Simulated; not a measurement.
All-electron atom: At+ in [Xe] 4f14 5d8 6s2 6p6 (not the ground configuration).

All-electron calculation, Dirac Kohn-Sham, PBE, spin-unpolarised, spherical densities, point nucleus; open shells fill j = l - 1/2 first. Program: a radial shooting solver on a logarithmic mesh with Libxc functionals.

Energy parts (eV):
total: -623811.21
kinetic: 736887.80
electron-nucleus: -1585987.35
Hartree: 236573.10
exchange-correlation: -11284.75

Orbitals (lengths in bohr, moments of r in powers of bohr; <r^-3> diverges for s and p1/2; r(max) is where P^2 peaks):
orbital	occ.	eigenvalue (eV)	<r^-3>	r(max)	<1/r>	<r>
1s1/2	2	-95780.81	-	0.009289	107.4	0.01528
2s1/2	2	-17365.85	-	0.05453	26.72	0.06355
2p1/2	2	-16697.35	-	0.03964	26.64	0.05196
2p3/2	4	-14096.64	26570	0.04771	20.80	0.06126
3s1/2	2	-4253.360	-	0.1535	9.780	0.1652
3p1/2	2	-3951.450	-	0.1428	9.682	0.1559
3p3/2	4	-3365.092	6370	0.1590	8.150	0.1728
3d3/2	4	-2875.320	1123	0.1231	8.051	0.1498
3d5/2	6	-2752.063	901.5	0.1275	7.719	0.1548
4s1/2	2	-1018.670	-	0.3438	4.167	0.3630
4p1/2	2	-886.3235	-	0.3409	4.055	0.3632
4p3/2	4	-739.8510	1601	0.3732	3.526	0.3982
4d3/2	4	-525.8360	259.1	0.3631	3.335	0.3999
4d5/2	6	-498.5256	202.9	0.3728	3.219	0.4109
4f5/2	6	-219.6199	46.60	0.3253	2.908	0.4144
4f7/2	8	-213.1140	44.01	0.3297	2.864	0.4202
5s1/2	2	-206.7960	-	0.7356	1.781	0.7851
5p1/2	2	-159.2228	-	0.7654	1.666	0.8283
5p3/2	4	-128.7301	331.4	0.8380	1.476	0.9100
5d3/2	4	-60.2656	40.70	0.9377	1.233	1.069
5d5/2	4	-56.0551	31.42	0.9637	1.192	1.102
6s1/2	2	-31.9042	-	1.652	0.7134	1.834
6p1/2	2	-19.9780	-	1.857	0.6100	2.122
6p3/2	4	-15.8678	42.99	2.072	0.5349	2.386

The highest occupied level is 6p3/2 at -15.868 eV. The density falls to 0.001 e/bohr^3 at r = 4.29 bohr. Summed over all electrons, <r^2> = 67.57 bohr^2, which gives a Langevin (diamagnetic) susceptibility term of -53.5 x 10^-6 cm^3/mol.

The calculation behind this took 0.12 s on one thread (processor not recorded).
